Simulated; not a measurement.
The numbers below are computed, except where a source is named.
Initial-state core-level shifts of the bohrium ion Bh+ when its valence configuration changes from [Rn] 5f14 6d4 7s2. Code: a radial shooting solver on a logarithmic mesh with Libxc functionals. Model: scalar-relativistic Kohn-Sham, PBE, spin-unpolarised, spherical densities, point nucleus. Shifts are changes of the shell-averaged eigenvalues in eV (positive: less bound).

valence	3d	4d	5p	5d
5f14 6d3 7s2 7p1	-3.897	-3.879	-3.868	-3.875
5f14 6d4 7s1 7p1	-2.024	-2.029	-2.027	-2.021
5f14 6d2 7s2 7p2	-7.873	-7.830	-7.800	-7.814
5f13 6d4 7s2 7p1	-12.420	-12.176	-11.480	-11.019
5f14 6d1 7s2 7p3	-11.909	-11.833	-11.774	-11.793
5f13 6d1 7s2 7p4	-24.811	-24.452	-23.639	-23.180
5f13 6d3 7s2 7p2	-16.506	-16.232	-15.507	-15.049
5f12 6d6 7s2	-17.008	-16.517	-15.052	-14.085
5f13.5 6d4.5 7s2	-4.168	-4.062	-3.737	-3.509

Timing: 10 timed runs behind this took 0.2 to 0.23 s of wall time each (median 0.22 s), on one thread (processor not recorded).
